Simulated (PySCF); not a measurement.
Se(F)(SMe) (CH₃FSSe), SMILES CS[Se]F. Atoms are numbered in the order given.

```xyz
7

Se     0.0087     0.5005     0.7194
F     -1.7672     0.7507     0.4395
S      0.5010    -1.2095    -0.4929
C      0.8220    -0.5281    -2.1691
H     -0.1108    -0.1125    -2.5928
H      1.1613    -1.3829    -2.7884
H      1.6119     0.2449    -2.1324
```

The structure is a stationary point at PBE-D3(BJ)/def2-SVP. Other conformers were not sampled.

Two levels are set side by side: PBE/pcSseg-1 (PySCF) and KT2/pcSseg-1 (PySCF). GIAO shifts against CFCl3 (¹⁹F), H2S (³³S), Me2Se (⁷⁷Se), TMS (¹H), TMS (¹³C) at the same level; non-relativistic, no solvent, atoms listed together averaged. Differences are taken from unrounded values.

```
quantity                 PBE
--------------------  ------
δ(⁷⁷Se) of Se1 (ppm)  2213.5
δ(¹⁹F) of F2 (ppm)    -326.7
δ(³³S) of S3 (ppm)     461.8
δ(¹³C) of C4 (ppm)      36.9
```

Problem. These are the PBE values. What does KT2 give? (Estimate from the structure and the level; the computed values follow.)

Solution. 
```json
[
 {"quantity": "δ(⁷⁷Se) of Se1 (ppm)", "KT2": "2128.9", "PBE minus KT2": "84.6"},
 {"quantity": "δ(¹⁹F) of F2 (ppm)", "KT2": "-329.7", "PBE minus KT2": "3.0"},
 {"quantity": "δ(³³S) of S3 (ppm)", "KT2": "440.7", "PBE minus KT2": "21.1"},
 {"quantity": "δ(¹³C) of C4 (ppm)", "KT2": "36.2", "PBE minus KT2": "0.8"}
]
```

Rough cost on one machine, each run with all the roots and properties that it gave: KT2 against PBE within a factor of 2.
